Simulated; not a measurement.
Reactions of H$_{6}$O$_{2}$Si$_{2}$, SMILES `O[SiH](O)[SiH3]`.

Calculated with an electronic-structure code (gas phase, PBE0-D4/def2-TZVP geometries, no zero-point term in ΔE). CCSD(T)/CBS adds triple-zeta CCSD(T) − MP2 to the extrapolated MP2 energy (def2 sets, frozen cores). This one scheme is used for every species. DFT in def2-TZVPP. Elements past krypton have def2 core potentials. For Ge, Sn outer-core shells are correlated without core-valence functions, which leaves a few kJ/mol of doubt a bond. Scalar relativity is left out up to krypton. Each species was taken in one conformer, which may not be the lowest.

```json
{"reaction": "`O[SiH](O)[SiH3]` + `NBO` → `NBO[SiH3]` + `O[SiH2]O`", "CCSD/CBS(def2) (kJ/mol)": "-103", "PBE-D4 (kJ/mol)": "-71", "PBE0-D4 (kJ/mol)": "-80", "B2PLYP (kJ/mol)": "-104", "CCSD(T)/CBS(def2) (kJ/mol)": "-100"}
{"reaction": "`O[SiH](O)[SiH3]` + `[CH3][GeH3]` → `O[SiH](O)[CH2][GeH3]` + SiH₄", "CCSD/CBS(def2) (kJ/mol)": "-27", "PBE-D4 (kJ/mol)": "-10", "PBE0-D4 (kJ/mol)": "-16", "B2PLYP (kJ/mol)": "-23", "CCSD(T)/CBS(def2) (kJ/mol)": "-27"}
{"reaction": "`O[SiH](O)[SiH3]` + `C=C[Si](N)(O)F` → `C=C[Si](N)(F)O[SiH3]` + `O[SiH2]O`", "CCSD/CBS(def2) (kJ/mol)": "-118", "PBE-D4 (kJ/mol)": "-84", "PBE0-D4 (kJ/mol)": "-95", "B2PLYP (kJ/mol)": "-117", "CCSD(T)/CBS(def2) (kJ/mol)": "-114"}
{"reaction": "`O[SiH](O)[SiH3]` + `O[SiH3]` → `O[SiH]([SiH3])O[SiH3]` + H₂O", "CCSD/CBS(def2) (kJ/mol)": "-20", "PBE-D4 (kJ/mol)": "-14", "PBE0-D4 (kJ/mol)": "-16", "B2PLYP (kJ/mol)": "-12", "CCSD(T)/CBS(def2) (kJ/mol)": "-20"}
{"reaction": "`O[SiH](O)[SiH3]` + H₂S → `O[SiH]([SiH3])S` + H₂O", "CCSD/CBS(def2) (kJ/mol)": "39", "PBE-D4 (kJ/mol)": "29", "PBE0-D4 (kJ/mol)": "30", "B2PLYP (kJ/mol)": "45", "CCSD(T)/CBS(def2) (kJ/mol)": "37"}
{"reaction": "`O[SiH](O)[SiH3]` + `O[SiH2][SiH3]` → `[SiH3]O[SiH2][SiH3]` + `O[SiH2]O`", "CCSD/CBS(def2) (kJ/mol)": "-120", "PBE-D4 (kJ/mol)": "-86", "PBE0-D4 (kJ/mol)": "-97", "B2PLYP (kJ/mol)": "-119", "CCSD(T)/CBS(def2) (kJ/mol)": "-116"}
{"reaction": "`O[SiH](O)[SiH3]` + `C[CH2][GeH3]` → `C[CH]([SiH3])[GeH3]` + `O[SiH2]O`", "CCSD/CBS(def2) (kJ/mol)": "-10", "PBE-D4 (kJ/mol)": "7", "PBE0-D4 (kJ/mol)": "2", "B2PLYP (kJ/mol)": "-5", "CCSD(T)/CBS(def2) (kJ/mol)": "-11"}
{"reaction": "`O[SiH](O)[SiH3]` + `[NH2][GeH2][OH]` → `[OH][GeH2][NH][SiH](O)O` + SiH₄", "CCSD/CBS(def2) (kJ/mol)": "-115", "PBE-D4 (kJ/mol)": "-95", "PBE0-D4 (kJ/mol)": "-102", "B2PLYP (kJ/mol)": "-114", "CCSD(T)/CBS(def2) (kJ/mol)": "-115"}
{"reaction": "`O[SiH](O)[SiH3]` + `B[SiH2]N` → `B[SiH2]N[SiH3]` + `O[SiH2]O`", "CCSD/CBS(def2) (kJ/mol)": "-67", "PBE-D4 (kJ/mol)": "-42", "PBE0-D4 (kJ/mol)": "-50", "B2PLYP (kJ/mol)": "-66", "CCSD(T)/CBS(def2) (kJ/mol)": "-66"}
{"reaction": "`O[SiH](O)[SiH3]` + `[CH3][SnH3]` → `[CH3][SnH2][SiH3]` + `O[SiH2]O`", "CCSD/CBS(def2) (kJ/mol)": "-42", "PBE-D4 (kJ/mol)": "-31", "PBE0-D4 (kJ/mol)": "-34", "B2PLYP (kJ/mol)": "-39", "CCSD(T)/CBS(def2) (kJ/mol)": "-42"}
```

Largest T1 diagnostic: 0.013, for `O[SiH]([SiH3])O[SiH3]`.

Wall-clock times of runs on species here (3 to 15 atoms): PBE-D4/def2-TZVPP single point (24 runs), 0.2 to 15 s each on 2 to 4 threads, plus one NVIDIA H100 GPU for 4 of the runs; PBE0-D4/def2-TZVPP single point (24 runs), 0.2 to 12 s each on 2 to 4 threads, plus one NVIDIA H100 GPU for 4 of the runs; CCSD(T)/def2-TZVPP single point (24 runs), 0.3 s to 6.5 min each on 2 to 4 threads, plus one NVIDIA H100 GPU for 8 of the runs; PBE0-D4/def2-TZVP relaxation (24 runs), 0.6 s to 3.1 min each on 2 to 4 threads, plus one NVIDIA H100 GPU for 6 of the runs; PBE0-D4/def2-TZVP vibrational analysis (20 runs), 0.8 s to 3.8 min each on 2 to 4 threads, plus one NVIDIA H100 GPU for 2 of the runs. They ran on various AMD EPYC and Arm Neoverse processors (where recorded). Some hosts and some GPUs were shared, so the times are rough. The program was a development build.
